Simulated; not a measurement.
**Energy profile**

The step: GeCl₂ + CH₄ → CH₃ClGe ([CH3][Ge][Cl]) + HCl; bonds formed: Ge1–C5, Cl2–H4; bonds broken: Ge1–Cl2, H4–C5 (atoms numbered as in the saddle structure below).

```xyz
8
angstrom
Ge 0.9919 -1.1429 0.1262
Cl -1.2204 -1.3762 1.3998
Cl 0.1998 -1.7753 -1.8320
H -0.6898 -0.2138 0.6763
C 0.1957 0.8416 -0.0081
H 0.8389 1.0848 -0.8613
H 0.4931 1.4534 0.8447
H -0.8092 1.1284 -0.3458
```

Electronic energies by CCSD(T) at an estimated basis limit (MP2 extrapolated from triple and quadruple zeta, plus CCSD(T) − MP2 in triple zeta), on PBE0-D4/def2-TZVP structures; CH₄Cl₂Ge, closed shell; no counterpoise correction. Basis: def2-TZVPP and def2-QZVPP; cores frozen in the correlated methods. Filled d shells of the heavier atoms are correlated. The def2 sets are not built for correlating such inner shells, so the correlated values are less sure here. Extrapolation: Hartree–Fock as exp(−7.88 √X), correlation as X^−2.97.

Problem. Give the profile in eV, counted from the separated reactants. (Judge from chemistry; the value comes from the calculation.)

Solution. By the calculation:
```csv
point,eV
"separated: GeCl₂ (linked as [Cl][Ge][Cl]; Ge1, Cl2, Cl3; singlet) + CH₄ (H4, C5, H6, H7, H8; singlet)",0.000
start structure,-0.086
saddle,1.845
end structure,1.238
"separated: CH₃ClGe (linked as [CH3][Ge][Cl]; Ge1, Cl3, C5, H6, H7, H8; singlet) + HCl (Cl2, H4; singlet)",1.454
```

No T1 diagnostic of these runs exceeds 0.013. The restricted Hartree–Fock reference is unstable towards an unrestricted one at one or more of these structures.

For scale, one of the runs: CCSD(T)/def2-TZVPP, 219 basis functions, launched by `dft run in.yaml --threads 4 --pin off --events-out ev --progress --plain --max-ram 9574MiB`. Time: 100 s of wall clock on 4 CPU threads of an Arm Neoverse V1; the host was shared. Peak host memory: 3.2 GiB.
